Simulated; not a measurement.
Reactions of `C[CH](O)[SnH3]`.

Computed with an electronic-structure code on PBE0-D4/def2-TZVP structures; ΔE is electronic, products minus reactants. CCSD(T)/CBS adds triple-zeta CCSD(T) − MP2 to the extrapolated MP2 energy (def2 sets, frozen cores). This one scheme is used for every species. Elements past krypton have def2 core potentials. For Ga, Se, Sn outer-core shells are correlated without core-valence functions, which leaves a few kJ/mol of doubt a bond. Scalar relativity is left out up to krypton. One conformer a species, not always the lowest. Close contacts that the SMILES don't draw, and that count in the energies: Ga···O 2.32 Å in `C[CH](O)[GaH2]`.

```json
{"reaction": "`C[CH](O)[SnH3]` + `CC([SiH3])CO` → `C[CH]([SiH3])[SnH3]` + `CC(O)CO`", "HF/CBS(def2) (kcal/mol)": "-11.0"}
{"reaction": "`C[CH](O)[SnH3]` + `C[SiH](O)[GaH2]` → `C[SiH](O)[SnH3]` + `C[CH](O)[GaH2]`", "HF/CBS(def2) (kcal/mol)": "-1.9"}
{"reaction": "`C[CH](O)[SnH3]` + H₂Se → `CC(O)[SeH]` + `[SnH4]`", "HF/CBS(def2) (kcal/mol)": "0.8"}
{"reaction": "`C[CH](O)[SnH3]` + `BB([SiH3])S` → `B[B]([SiH3])[SnH3]` + `CC(O)S`", "HF/CBS(def2) (kcal/mol)": "21.4"}
{"reaction": "`C[CH](O)[SnH3]` + `FCS` → `FC[S][SnH3]` + `CCO`", "HF/CBS(def2) (kcal/mol)": "-25.6"}
{"reaction": "`C[CH](O)[SnH3]` + `C#CN` → `C#C[NH][SnH3]` + `CCO`", "HF/CBS(def2) (kcal/mol)": "-14.4"}
{"reaction": "`C[CH](O)[SnH3]` + `[SiH3]OCS` → `SC[O][SnH3]` + `CC(O)[SiH3]`", "HF/CBS(def2) (kcal/mol)": "11.5"}
{"reaction": "`C[CH](O)[SnH3]` + `C=C(F)S` → `[SH][SnH3]` + `C=C(F)C(C)O`", "HF/CBS(def2) (kcal/mol)": "-36.7"}
{"reaction": "`C[CH](O)[SnH3]` + `O[SiH2][SiH3]` → `[SiH3][SiH2][O][SnH3]` + `CCO`", "HF/CBS(def2) (kcal/mol)": "-24.1"}
{"reaction": "`C[CH](O)[SnH3]` + `CSCO` → `CS[CH2][SnH3]` + `CC(O)O`", "HF/CBS(def2) (kcal/mol)": "-16.3"}
```

**Question.** Give the CCSD(T)/CBS values in the same order. (Estimate.)

**Answer.** Computed: -11.1, -6.3, 2.6, 18.0, -22.3, -9.9, 8.6, -31.4, -17.6, -14.7 kcal/mol.

Largest T1 diagnostic: 0.016, for `B[B]([SiH3])[SnH3]`.

Wall-clock times of runs on species here (3 to 15 atoms): PBE0-D4/def2-TZVP relaxation (29 runs), 2.6 s to 1.9 min each on 2 to 4 threads, plus one NVIDIA H100 GPU for 3 of the runs; PBE0-D4/def2-TZVP vibrational analysis (19 runs), 4.5 s to 4.6 min each on 2 to 4 threads, plus one NVIDIA H100 GPU for one of the runs. They ran on various AMD EPYC, Arm Neoverse and Intel Xeon processors (where recorded). Some hosts and some GPUs were shared, so the times are rough. The program was a development build.
